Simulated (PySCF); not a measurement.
Isomers of C4H12BP and their computed core-level spectra.

Method: PySCF, delta-SCF UKS SCAN, pcX-2 on the ionised atom, pcseg-1 elsewhere, spin-free X2C. Geometries: PBE0-D3(BJ)/def2-SVP; isolated species, one conformer each.

Line lists (1s up to Mg, 2p3/2 beyond; areas count atoms within a level, one atom standing for each set equivalent by bonding):
1. B 1s: 195.30 eV; C 1s: 289.91 (area 1), 290.04 (area 1), 290.44 (area 1), 290.47 (area 1) eV; P 2p3/2: 135.92 eV
2. B 1s: 193.63 eV; C 1s: 289.10 (area 1), 289.73 (area 2), 289.82 (area 1) eV; P 2p3/2: 138.03 eV
3. B 1s: 195.21 eV; C 1s: 289.94 (area 1), 290.04 (area 1), 290.37 (area 2) eV; P 2p3/2: 135.92 eV
4. B 1s: 195.22 eV; C 1s: 290.07 (area 1), 290.33 (area 3) eV; P 2p3/2: 136.15 eV

Structures:
A. `CC(C)(C)BP`
B. `CCCB(C)P`
C. `[PH3+][BH2-]C1CCC1`
D. `C(C)(B(C)P)C`

**Question.** Match each list to its structure.

**Answer.** 
- 1 = B: no other candidate has these counts of sites. B 1s: 195.30 three-coordinate boron; C 1s: 289.91 sp3 carbon bound to boron, 290.04 sp3 carbon bound to boron, 290.44 chain CH2 carbon, 290.47 methyl carbon; P 2p3/2: 135.92 three-coordinate phosphorus.
- 2 = C: another candidate has the same counts of sites, so positions decide. B 1s: 193.63 four-coordinate boron; C 1s: 289.10 sp3 carbon bound to boron, 289.73 four-membered-ring carbon (×2), 289.82 four-membered-ring carbon; P 2p3/2: 138.03 phosphorus bonded to B and 3 H.
- 3 = D: another candidate has the same counts of sites, so positions decide. B 1s: 195.21 three-coordinate boron; C 1s: 289.94 sp3 carbon bound to boron, 290.04 sp3 carbon bound to boron, 290.37 methyl carbon (×2); P 2p3/2: 135.92 three-coordinate phosphorus.
- 4 = A: no other candidate has these counts of sites. B 1s: 195.22 three-coordinate boron; C 1s: 290.07 sp3 carbon bound to boron, 290.33 methyl carbon (×3); P 2p3/2: 136.15 three-coordinate phosphorus.

Spin–orbit and ligand-field terms were added within each 2p shell after the spin-free SCF. 1 of these hole states is spin-contaminated (⟨S²⟩ 0.90, against 0.75; counted from 0.85) and less certain.

Cost: 4 timed runs behind this (inputs of 18 atoms) took 76 s to 2.3 min of wall time each, on one thread of Arm Neoverse N1 or Arm Neoverse V1. The hosts were shared with other jobs.
